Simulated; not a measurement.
[(Me)3Hf]2S (C6H18Hf2S). Charge 0, multiplicity 1. Geometry r2SCAN-D4/def2-SVP.

```xyz
27

Hf   -0.7337   -0.1681    1.7975
C    -0.5058   -0.2869    3.9910
C    -2.8837   -0.4517    1.3636
C    -0.1736    1.8942    1.2264
S     0.7238   -1.7728    0.6596
Hf    1.0630   -0.6495   -1.4907
C    -0.7999    0.3598   -2.1269
C     1.5608   -2.0996   -3.0797
C     2.6960    0.8419   -1.4712
H    -1.1195    0.4931    4.4854
H    -0.8371   -1.2641    4.3908
H     0.5406   -0.1367    4.3161
H    -3.0825   -1.1690    0.5463
H    -3.3973   -0.8382    2.2670
H    -3.3795    0.5010    1.0944
H     0.3956    2.3623    2.0543
H     0.4511    1.9891    0.3178
H    -1.0765    2.5134    1.0588
H    -1.5752    0.4599   -1.3433
H    -1.2604   -0.2092   -2.9592
H    -0.5916    1.3802   -2.5036
H     0.7595   -2.8457   -3.2369
H     1.7170   -1.5760   -4.0445
H     2.4898   -2.6573   -2.8568
H     3.5699    0.4393   -2.0220
H     3.0468    1.1084   -0.4574
H     2.4023    1.7821   -1.9768
```

In the def2 sets Hf takes a core potential; there is no spin–orbit coupling. B3LYP takes the VWN-RPA correlation.

Task: Estimate the orbital energies around the gap (eV) with PBE-D4/def2-SVP, PBE-D4/def2-TZVP, r2SCAN-D4/def2-TZVP, B3LYP-D4/def2-TZVP, PBE0-D4/def2-SVP.

Result: 
```
orbital  PBE-D4/def2-SVP  PBE-D4/def2-TZVP  r2SCAN-D4/def2-TZVP  B3LYP-D4/def2-TZVP  PBE0-D4/def2-SVP
HOMO−13            -9.32             -9.41                -9.80              -10.67            -10.86
HOMO−12            -9.20             -9.29                -9.67              -10.54            -10.73
HOMO−11            -9.15             -9.23                -9.62              -10.48            -10.67
HOMO−10            -9.13             -9.22                -9.60              -10.47            -10.65
 HOMO−9            -9.10             -9.19                -9.57              -10.43            -10.62
 HOMO−8            -7.84             -7.88                -8.17               -8.91             -9.16
 HOMO−7            -7.46             -7.53                -7.78               -8.56             -8.79
 HOMO−6            -6.70             -6.77                -7.05               -7.80             -8.00
 HOMO−5            -6.67             -6.75                -7.02               -7.79             -7.99
 HOMO−4            -6.62             -6.69                -6.97               -7.68             -7.89
 HOMO−3            -6.27             -6.36                -6.66               -7.46             -7.65
 HOMO−2            -6.24             -6.33                -6.62               -7.43             -7.61
 HOMO−1            -6.16             -6.26                -6.55               -7.33             -7.50
   HOMO            -5.97             -6.09                -6.38               -7.12             -7.26
   LUMO            -2.16             -2.28                -2.06               -1.64             -1.37
 LUMO+1            -1.88             -1.97                -1.71               -1.30             -1.03
 LUMO+2            -1.78             -1.85                -1.61               -1.21             -0.95
 LUMO+3            -1.42             -1.51                -1.24               -0.82             -0.53
 LUMO+4            -0.96             -1.11                -0.88               -0.51             -0.17
 LUMO+5            -0.94             -1.08                -0.85               -0.50             -0.15
```

Wall times with 27 atoms in the input: PBE-D4/def2-SVP single point, 4.9 s; PBE-D4/def2-TZVP single point, 7.5 s; PBE0-D4/def2-SVP single point, 8.5 s; B3LYP-D4/def2-TZVP single point, 15 s; r2SCAN-D4/def2-TZVP single point, 15 s. They ran on 4 threads of Arm Neoverse V2. Launch command: `dft run in.yaml --threads 4 --pin off --events-out ev --progress --plain --max-ram 6963MiB`. This isn't a like-for-like benchmark. The hosts were shared, so the times are rough. The program was a development build.
